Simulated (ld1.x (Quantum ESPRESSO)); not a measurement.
**LDA (PZ) TM dataset for Nb, scalar-relativistic all-electron reference.**

ld1.x (Quantum ESPRESSO) 7.5 input, shortened:

```
&input
   title='Nb', zed=41., rel=1, dft='PZ', iswitch=3,
   config='[Kr] 4d4 5s0 5p0'
 /
 &inputp
   pseudotype=2, tm=.true., lloc=0,
   nlcc=.false.
 /
3
4P  2  1   6.00   0.00  0.50  0.50  0.0
4D  3  2   4.00   0.00  2.45  2.45  0.0
4S  1  0   2.00   0.00  1.70  1.70  0.0
 &test
   configts(1)='4s2 4p6 4d4 5s0 5p0'
 /
```

All-electron outer shells of the reference configuration (LDA (PZ), scalar-relativistic, ld1.x):

| shell | level (eV) | outermost node (bohr) | outermost maximum (bohr) |
| --- | --- | --- | --- |
| 3d | -203.04 | – | 0.33 |
| 4s | -64.96 | 0.53 | 1.02 |
| 4p | -41.14 | 0.54 | 1.12 |
| 5s | -9.73 | 1.40 | 2.89 |
| 4d | -9.55 | 0.55 | 1.51 |
| 5p | -5.92 | 1.61 | 3.62 |

(1) Is a potential produced?

Answers

(1) No. ld1.x (Quantum ESPRESSO) 7.5 stopped with "run_pseudo: Errors in PS-KS equation": the pseudo-atom solver did not find the valence states with the expected number of nodes, which is the usual sign of a ghost state. The 4p radius of 0.50 bohr lies inside the outermost node of the all-electron wave at 0.54 bohr. Before that it printed "Warning: n=2, l=1 expected 0 nodes, found 1".

Timing: the run behind this lasted 0.54 s of wall time on one thread (processor not recorded).
